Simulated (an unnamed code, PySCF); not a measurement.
System: BiI, net charge 0, triplet state. 
Structure (B3LYP-D3(BJ)/def2-TZVP (unnamed code) minimum search):
SMILES: [I][Bi]
```xyz
2

Bi     0.0000     0.0000    -1.0918
I      0.0000     0.0000     1.7097
```
Charge 0, spin multiplicity 3.

Total electronic energies in hartree. Conventions: valence correlation only, UHF/UKS for unpaired electrons, spin-orbit terms neglected. Frozen are the shells of the preceding noble gas and the d and f shells that filled before the atom's block. Past Kr the def2 sets carry scalar-relativistic core potentials. CBS marks a two-point X^-3 extrapolation of the correlation energy; Hartree-Fock from the larger set. The bracket is a focal-point correction in the basis named.

```tsv
level	program	energy (Eh)
HF-D3(BJ)/def2-TZVPD	PySCF + dftd3	-510.30632
r2SCAN-D3(BJ)/def2-TZVPD	unnamed code + dftd3	-512.60053
r2SCAN-D4/def2-TZVPD	unnamed code + dftd4	-512.60044
B3LYP/def2-TZVPD	unnamed code	-512.54945
BHLYP-D4/def2-TZVPD	unnamed code + dftd4	-512.22320
wB97X/def2-TZVPD	unnamed code	[?]
CCSD/def2-SVP	unnamed code	[?]
RI-MP2/CBS(def2-TZVPPD,def2-QZVPPD)+[CCSD(T)-MP2]/def2-QZVPPD	unnamed code	-510.5728
CCSD(T)/CBS(def2-TZVPPD,def2-QZVPPD)	unnamed code	-510.5732
```

Fill in the missing entries.


- wB97X/def2-TZVPD, energy (Eh): -512.45616
- CCSD/def2-SVP, energy (Eh): -510.43617
